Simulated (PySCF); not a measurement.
C₅H₁₅Si₂, charge +1, singlet, at a GFN2-xTB geometry (a state made from the parent by changing its charge); CAMB3LYP/STO-3G (PySCF).

PySCF was given this input:
```python
from pyscf import gto, scf, dft

mol = gto.M(
    atom='''
C     2.29017309   -0.98254396    1.32807944
Si    1.25801722   -0.03586365    0.05134979
C     2.44970091    0.82414531   -1.14529081
Si   -1.14259816    0.03837005   -0.04437239
C    -1.64258543   -1.41169663   -1.17386128
C    -1.73843019   -0.17354738    1.75204689
C    -1.58001803    1.74266846   -0.77288564
H     1.68831250   -1.36034564    2.15202498
H     2.78441270   -1.83924095    0.87137279
H     3.07216677   -0.35505329    1.75469833
H     3.20960728    0.13671763   -1.51606059
H     1.94007805    1.24594787   -2.00915148
H     2.97443291    1.64126190   -0.65159526
H    -1.32015117   -2.37087335   -0.77794031
H    -2.72397510   -1.45607244   -1.27346288
H    -1.23479173   -1.31202166   -2.17608901
H    -1.36218512    0.60892166    2.40549671
H    -1.44105710   -1.13017786    2.17260243
H    -2.82346017   -0.13109698    1.79707372
H    -1.18240065    1.87544324   -1.77519341
H    -2.65851351    1.85788846   -0.84169034
H    -1.21138465    2.55945725   -0.15830076
''',
    basis='sto-3g',
    charge=1,
    verbose=4,
)

mf = dft.RKS(mol)
mf.xc = 'camb3lyp'
mf.kernel()
mf.analyze()
```

Task: What does PySCF print? Leave out banner, timings and long lists.

Result: 
```
PySCF version 2.14.0

[INPUT] verbose = 4
[INPUT] num. atoms = 22
[INPUT] num. electrons = 72
[INPUT] charge = 1
[INPUT] spin (= nelec alpha-beta = 2S) = 0
[INPUT] symmetry False subgroup None
[INPUT] Mole.unit = angstrom
[INPUT] Symbol           X                Y                Z      unit          X                Y                Z       unit  Magmom
[...]
nuclear repulsion = 445.960648019443
number of shells = 40
number of NR pGTOs = 174
number of NR cGTOs = 58
basis = sto-3g
ecp = {}

******** <class 'pyscf.dft.rks.RKS'> ********
method = RKS
initial guess = minao
damping factor = 0
level_shift factor = 0
DIIS = <class 'pyscf.scf.diis.CDIIS'>
diis_start_cycle = 1
diis_space = 8
diis_damp = 0
SCF conv_tol = 1e-09
SCF conv_tol_grad = None
SCF max_cycles = 50
direct_scf = True
direct_scf_tol = 1e-13
XC library pyscf.dft.libxc version 7.1.2
    S. Lehtola, C. Steigemann, M. J. T. Oliveira, and M. A. L. Marques,  SoftwareX 7, 1–5 (2018)
XC functionals = camb3lyp
    T. Yanai, D. P. Tew, and N. C. Handy,  Chem. Phys. Lett. 393, 51 (2004)
radial grids:
    Treutler-Ahlrichs [JCP 102, 346 (1995); DOI:10.1063/1.469408] (M4) radial grids

becke partition: Becke, JCP 88, 2547 (1988); DOI:10.1063/1.454033
pruning grids: <function nwchem_prune>
grids dens level: 3
symmetrized grids: False
atomic radii adjust function: <function treutler_atomic_radii_adjust>
small_rho_cutoff = 0
Set gradient conv threshold to 3.16228e-05
Initial guess from minao.
tot grids = 256072
init E= -769.166717240298
[...]
cycle= 1 E= -769.139940351926  delta_E= 0.0268  |g|= 0.363  |ddm|= 5.25
[...]
cycle= 2 E= -769.173694740681  delta_E= -0.0338  |g|= 0.237  |ddm|= 0.987
[...]
cycle= 3 E= -769.192793001684  delta_E= -0.0191  |g|= 0.0167  |ddm|= 0.352
[...]
cycle= 4 E= -769.192932701571  delta_E= -0.00014  |g|= 0.00555  |ddm|= 0.0411
[...]
cycle= 5 E= -769.192945632831  delta_E= -1.29e-05  |g|= 0.000992  |ddm|= 0.011
[...]
cycle= 6 E= -769.192946056464  delta_E= -4.24e-07  |g|= 0.000253  |ddm|= 0.00191
[...]
cycle= 7 E= -769.19294609469  delta_E= -3.82e-08  |g|= 4.97e-05  |ddm|= 0.000531
[...]
cycle= 8 E= -769.192946096437  delta_E= -1.75e-09  |g|= 1.19e-05  |ddm|= 0.000142
[...]
cycle= 9 E= -769.192946096515  delta_E= -7.8e-11  |g|= 1.56e-06  |ddm|= 2.68e-05
[...]
Extra cycle  E= -769.192946096518  delta_E= -2.96e-12  |g|= 8.51e-07  |ddm|= 4.45e-06
converged SCF energy = -769.192946096518
**** SCF Summaries ****
Total Energy =                        -769.192946096517744
Nuclear Repulsion Energy =             445.960648019442772
One-electron Energy =                -1934.225250440834998
Two-electron Energy =                  719.071656324874539
Two-electron Coulomb Energy =          793.231695512219630
DFT Exchange-Correlation Energy =      -74.160039187345063
HOMO-LUMO gap [eV] =                     8.417428144676263
**** MO energy ****
[...]
 ** Mulliken pop on meta-lowdin orthogonal AOs  **
 ** Mulliken pop  **
 ** Mulliken atomic charges  **
charge of    0C =     -0.28297
charge of    1Si =      0.71223
charge of    2C =     -0.28272
charge of    3Si =      0.61432
charge of    4C =     -0.28618
charge of    5C =     -0.28784
charge of    6C =     -0.28767
charge of    7H =      0.07676
charge of    8H =      0.08927
charge of    9H =      0.08704
charge of   10H =      0.08710
charge of   11H =      0.07658
charge of   12H =      0.08937
charge of   13H =      0.06197
charge of   14H =      0.07623
charge of   15H =      0.06205
charge of   16H =      0.06085
charge of   17H =      0.06185
charge of   18H =      0.07439
charge of   19H =      0.06187
charge of   20H =      0.07447
charge of   21H =      0.06104

WARN: System has nonzero charge 1; the dipole moment is origin-dependent.
Location of origin: [0. 0. 0.]

Dipole moment(X, Y, Z, Debye):  3.02359, -0.12101,  0.08986
```
